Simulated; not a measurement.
Basis sets compared for Ni(bpy)I2 (C10H8I2N2Ni). Charge 0, multiplicity 1. Geometry PBE-D4/def2-SVP. The program on 2 threads of AMD EPYC 7R13 on a shared host and a share (18 GiB) of an NVIDIA H100 80GB HBM3; times are rough, and most runs start from earlier orbitals.

Cartesian coordinates in Å:
```
Ni 1.946 -0.176 -1.055
N 0.422 0.983 -1.057
C 0.188 2.015 -1.903
C -1.015 2.723 -1.914
C -2.033 2.365 -1.016
C -1.805 1.294 -0.147
C -0.577 0.614 -0.193
C -0.233 -0.540 0.633
C -1.024 -1.038 1.682
C -0.571 -2.130 2.429
C 0.672 -2.692 2.099
C 1.406 -2.160 1.037
N 0.970 -1.109 0.302
H 1.029 2.277 -2.565
H -1.141 3.552 -2.624
H -2.991 2.906 -0.997
H -2.581 0.973 0.562
H -1.984 -0.560 1.916
H -1.174 -2.530 3.257
H 1.081 -3.548 2.655
H 2.371 -2.586 0.718
I 3.536 -2.046 -1.598
I 3.508 1.412 -2.220
```

In the def2 sets I takes a core potential; there is no spin–orbit coupling. Single mean-field runs in def2-TZVP are fitted with def2-universal-jkfit. The restricted singlet is unstable towards broken spin symmetry in Hartree–Fock (as tested in another run); at PBE-D4/def2-SVP, PBE-D4/def2-TZVP, PBE0-D4/def2-SVP, PBE0-D4/def2-TZVP this wasn't settled. The order of the spin states hangs on the level: the triplet lies 0.64 eV below the singlet at PBE0-D4/def2-TZVP, but 0.15 eV above it at PBE-D4/def2-TZVP.

| level | functions | energy (Eh) | HOMO (eV) | LUMO (eV) | wall time |
| --- | --- | --- | --- | --- | --- |
| PBE-D4/def2-SVP | 291 | -2597.8833 | -4.46 | -3.50 | 4.5 s |
| PBE0-D4/def2-SVP | 291 | -2597.9342 | -5.34 | -3.05 | 6 s |

Problem. Estimate the rows for PBE-D4/def2-TZVP, PBE0-D4/def2-TZVP (with forces).

Solution. 
```tsv
level	functions	energy (Eh)	HOMO (eV)	LUMO (eV)	wall time
PBE-D4/def2-TZVP	565	-2598.6471	-4.70	-3.61	7 s
PBE0-D4/def2-TZVP (with forces)	565	-2598.6841	-5.50	-3.08	9.5 s
```
